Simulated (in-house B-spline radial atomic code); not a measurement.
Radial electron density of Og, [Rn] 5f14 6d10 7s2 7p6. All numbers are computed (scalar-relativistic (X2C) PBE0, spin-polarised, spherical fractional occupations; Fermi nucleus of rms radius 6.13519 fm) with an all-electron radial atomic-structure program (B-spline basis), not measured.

One-electron X2C: radii and densities carry no picture-change correction, so inner-shell <1/r> comes out high (for 1s by about 2 % at Z = 33, 5 % at 54, 10 % at 75, 30 % at 118) and <r> low.

Columns: r (bohr), 4πr²n(r) (electrons per bohr), bar.

```
0.000169    40.41 #######
0.000214    51.36 #########
 0.00027    63.66 ###########
 0.00034    77.49 #############
0.000429     93.2 ################
0.000541    110.6 ###################
0.000683    129.8 ######################
0.000861      150 ##########################
 0.00109    171.3 ##############################
 0.00137    191.5 #################################
 0.00173    210.2 ####################################
 0.00218    224.9 #######################################
 0.00275    233.5 ########################################
 0.00347    233.8 ########################################
 0.00437    224.7 #######################################
 0.00552    206.7 ####################################
 0.00696    184.1 ################################
 0.00877    164.5 ############################
  0.0111    158.1 ###########################
   0.014    172.9 ##############################
  0.0176    206.2 ####################################
  0.0222      242 ##########################################
   0.028    254.7 ############################################
  0.0353    232.7 ########################################
  0.0446    199.8 ###################################
  0.0562      201 ###################################
  0.0709    238.5 #########################################
  0.0894      250 ###########################################
   0.113    204.1 ###################################
   0.142    173.5 ##############################
   0.179    195.2 ##################################
   0.226    184.3 ################################
   0.286    116.3 ####################
    0.36    84.75 ###############
   0.454     88.4 ###############
   0.573    71.28 ############
   0.723    45.82 ########
   0.911    31.36 #####
    1.15    21.13 ####
    1.45     12.8 ##
    1.83    7.695 #
    2.31     4.71 #
    2.91     2.58 
    3.67    1.088 
    4.63   0.3214 
    5.84  0.06198 
    7.37 0.006915 
    9.29 0.0004011
```

On this grid the curve has 5 maxima, near 0.00347, 0.028, 0.0894, 0.179, 0.454 bohr.

The 7p down radial function P(r) = rR(r), positive near the nucleus:

| r (bohr) | P |
| --- | --- |
| 0.000214 | 0.0008278 |
| 0.00034 | 0.001458 |
| 0.000541 | 0.002525 |
| 0.000861 | 0.004383 |
| 0.00137 | 0.007669 |
| 0.00218 | 0.0135 |
| 0.00347 | 0.02366 |
| 0.00552 | 0.04041 |
| 0.00877 | 0.06477 |
| 0.014 | 0.09132 |
| 0.0222 | 0.09621 |
| 0.0353 | 0.0379 |
| 0.0562 | -0.0841 |
| 0.0894 | -0.1079 |
| 0.142 | 0.1005 |
| 0.226 | 0.1033 |
| 0.36 | -0.2263 |
| 0.573 | 0.08276 |
| 0.911 | 0.3149 |
| 1.45 | -0.3499 |
| 2.31 | -0.7098 |
| 3.67 | -0.4157 |
| 5.84 | -0.1015 |
| 9.29 | -0.008176 |

The calculation behind this took 0.87 s of wall time on one thread (processor not recorded).
